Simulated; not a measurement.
Reactions of CH6ClNSSi, SMILES `CS[SiH](N)Cl`.

Computed with an electronic-structure code on PBE0-D4/def2-TZVP structures; ΔE is electronic, products minus reactants. CCSD(T)/CBS is the MP2 limit (def2-TZVPP, def2-QZVPP) plus CCSD(T) − MP2 in def2-TZVPP, frozen cores. This one scheme is used for every species, atoms too. Functionals use def2-TZVPP. No spin–orbit coupling; open shells (•) take unrestricted orbitals. Spin–orbit coupling would lower the free atoms: a little for C, Cl, S, Si. One conformer a species, not always the lowest.

| reaction | HF/CBS(def2) (kJ/mol) | CCSD/CBS(def2) (kJ/mol) | r2SCAN-D4 (kJ/mol) | ωB97X-V (kJ/mol) | CCSD(T)/CBS(def2) (kJ/mol) |
| --- | --- | --- | --- | --- | --- |
| `CS[SiH](N)Cl` + `N[SiH2]C[SiH](N)F` → `N[SiH2]C[SiH](N)Cl` + `CS[SiH](N)F` | -4 | -4 | -6 | -6 | -5 |
| `CS[SiH](N)Cl` + H₂O → `CS[SiH](N)O` + HCl | -8 | 2 | 2 | 1 | 4 |
| `CS[SiH](N)Cl` + HCl → `CS[SiH](Cl)Cl` + NH₃ | -31 | -35 | -39 | -36 | -37 |
| `CS[SiH](N)Cl` → `CS[Si]Cl` + NH₃ | 209 | 204 | 207 | 215 | 200 |
| `CS[SiH](N)Cl` + HCl → `N[SiH](Cl)Cl` + CH₃SH | -54 | -38 | -36 | -38 | -35 |
| `CS[SiH](N)Cl` + `FBB[SiH3]` → `N[SiH](Cl)BF` + `CSB[SiH3]` | -24 | -33 | -39 | -35 | -37 |
| `CS[SiH](N)Cl` + `N[SiH2]S` → `N[SiH2]S[SiH](N)Cl` + CH₃SH | -5 | -11 | -15 | -14 | -13 |
| `CS[SiH](N)Cl` → `[CH2]` (triplet) + `N[SiH](S)Cl` | 272 | 410 | 400 | 433 | 422 |
| `CS[SiH](N)Cl` + SiH₄ → `CS[SiH](N)[SiH3]` + HCl | 132 | 114 | 111 | 113 | 112 |
| `CS[SiH](N)Cl` → C• + Cl• + 6 H• + N• + S• + Si• | 2760 | 3773 | 3831 | 3852 | 3832 |

Largest T1 diagnostic: 0.015, for `CSB[SiH3]`.

Wall times of runs on species here (2 to 15 atoms): PBE0-D4/def2-TZVPP single point (21 runs), 0.2 to 9.5 s each on 2 to 4 threads, plus one NVIDIA H100 GPU for 4 of the runs; PBE0-D4/def2-TZVP vibrational analysis (15 runs), 0.8 s to 8.4 min each on 2 to 4 threads. They ran on various AMD EPYC, Arm Neoverse and Intel Xeon processors (where recorded). Some hosts and some GPUs were shared, and the program was a development build.
